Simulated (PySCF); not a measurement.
**Two-dimensional NMR puzzle**

Compound of formula C8H8F2. Correlations simulated from computed shifts and the bond graph:

HSQC (one-bond C–H):
```tsv
δH	δC
7.17	123.6
7.14	125.5
7.13	122.7
5.69	120.6
2.79	45.2
```

COSY cross peaks (H two or three bonds apart, from the bond graph; peaks can be absent where the dihedral angle is near 90°):
```tsv
δH	δH
7.17	7.14
7.17	7.13
5.69	2.79
```

HMBC (two and three bonds, from the bond graph):
```tsv
δH	δC
7.17	128.0, 125.5, 123.6, 122.7
7.14	128.0, 125.5, 123.6, 122.7, 45.2
7.13	125.5, 123.6
5.69	128.0, 45.2
2.79	128.0, 125.5, 120.6
```

Carbons without hydrogens: δ 128.0.

Non-relativistic Hamiltonian, single conformer, fast rotation and ring inversion assumed for equivalent nuclei, no solvent model. Coordinates at the PBE0-D3(BJ)/def2-SVP level; σ from GIAO-KT2/pcSseg-1; PySCF.

Referencing at the same level of theory: TMS for 1H (σref 31.18), 13C (σref 183.22).

Exchangeable hydrogens are left out of these lists.

Work out the connectivity.

Answers

SMILES FC(F)Cc1ccccc1.

Numbering as in the mapped SMILES `[F:1][CH:2]([F:3])[CH2:4][c:5]1[cH:6][cH:7][cH:8][cH:9][cH:10]1`; H(Xn) means a hydrogen on atom n.

- δC 128.0 is C5, a substituted aromatic carbon.
- δC 125.5 is C6/C10, an aromatic CH (δH 7.14).
- δC 123.6 is C7/C9, an aromatic CH (δH 7.17).
- δC 122.7 is C8, an aromatic CH (δH 7.13).
- δC 120.6 is C2, an sp3 CH bonded to 2 F (δH 5.69).
- δC 45.2 is C4, an sp3 CH2 on an aromatic ring (δH 2.79).
- HMBC from δH 7.17 reaches the proton-free carbon C5.
- HMBC from δH 7.14 reaches the proton-free carbon C5.
- HMBC from δH 5.69 reaches the proton-free carbon C5.
- HMBC from δH 2.79 reaches the proton-free carbon C5.
- COSY links 7.17–7.14, 7.17–7.13, 5.69–2.79.

The shifts were computed for this structure.

Shifts are as computed. Against solution values, carbons near 30 ppm lie about +2 ppm off and those near 130 ppm about -5 ppm. Of 1211 compounds with measured shifts, 218 miss one by over three times the rms of a fit or turn the order of signals round; such compounds aren't used in these exercises.

The KT2/pcSseg-1 NMR shielding run behind this (18 atoms in its input) took 55 s (wall time) on one thread (processor not recorded).
